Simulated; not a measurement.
Species: Hs III. Configuration: [Rn] 5f14 6d5 7s1.

Method: non-relativistic Kohn-Sham, r2SCAN, spin-polarised, spherical densities, point nucleus; open shells are filled with parallel spins first (spin-orbit coupling, left out, can overturn this in heavy ions); meta-GGA in the generalised Kohn-Sham scheme; relativity is left out, which matters for an element this heavy; computed with a radial shooting solver on a logarithmic mesh with Libxc functionals.

Energy parts (eV):
part                       energy
total                 -1022029.55
kinetic                1021857.76
electron-nucleus      -2421868.51
Hartree                 393401.25
exchange-correlation    -15420.05

Orbitals (lengths in bohr, moments of r in powers of bohr; <r^-3> diverges for s and p1/2; r(90%) holds 90 % of the orbital's charge):
| orbital | occ. | eigenvalue (eV) | r(90%) | <r^-3> |
|---|---|---|---|---|
| 1s up | 1 | -140288.1 | 0.0248 | - |
| 1s down | 1 | -140288.1 | 0.0248 | - |
| 2s up | 1 | -25192.63 | 0.0890 | - |
| 2s down | 1 | -25192.32 | 0.0890 | - |
| 2p up | 3 | -24496.69 | 0.0789 | 46400 |
| 2p down | 3 | -24496.46 | 0.0789 | 46400 |
| 3s up | 1 | -6724.708 | 0.208 | - |
| 3s down | 1 | -6724.645 | 0.208 | - |
| 3p up | 3 | -6372.848 | 0.201 | 10880 |
| 3p down | 3 | -6372.787 | 0.201 | 10890 |
| 3d up | 5 | -5715.826 | 0.179 | 2012 |
| 3d down | 5 | -5715.667 | 0.179 | 2012 |
| 4s up | 1 | -1871.717 | 0.420 | - |
| 4s down | 1 | -1871.639 | 0.420 | - |
| 4p up | 3 | -1699.495 | 0.421 | 3049 |
| 4p down | 3 | -1699.384 | 0.421 | 3049 |
| 4d up | 5 | -1376.509 | 0.418 | 528.3 |
| 4d down | 5 | -1376.325 | 0.418 | 528.2 |
| 4f up | 7 | -923.5407 | 0.401 | 147.5 |
| 4f down | 7 | -923.3513 | 0.401 | 147.5 |
| 5s up | 1 | -455.5786 | 0.823 | - |
| 5s down | 1 | -455.2138 | 0.823 | - |
| 5p up | 3 | -381.3944 | 0.852 | 820.7 |
| 5p down | 3 | -381.0431 | 0.852 | 819.4 |
| 5d up | 5 | -247.5186 | 0.925 | 125.9 |
| 5d down | 5 | -247.1498 | 0.924 | 125.8 |
| 5f up | 7 | -80.1821 | 1.16 | 24.95 |
| 5f down | 7 | -79.5059 | 1.15 | 25.16 |
| 6s up | 1 | -85.1318 | 1.80 | - |
| 6s down | 1 | -82.0636 | 1.78 | - |
| 6p up | 3 | -62.2433 | 1.99 | 140.0 |
| 6p down | 3 | -58.6189 | 1.96 | 147.5 |
| 6d up | 5 | -27.3723 | 2.69 | 13.48 |
| 6d down | 0 | -22.4643 | 2.66 | 14.63 |
| 7s up | 1 | -19.1156 | 4.25 | - |

The highest occupied level is 7s up at -19.116 eV. The configuration is held as typed, so some empty levels lie below it. The density falls to 0.001 e/bohr^3 at r = 4.16 bohr.

The calculation behind this took 0.51 s on one thread (processor not recorded).
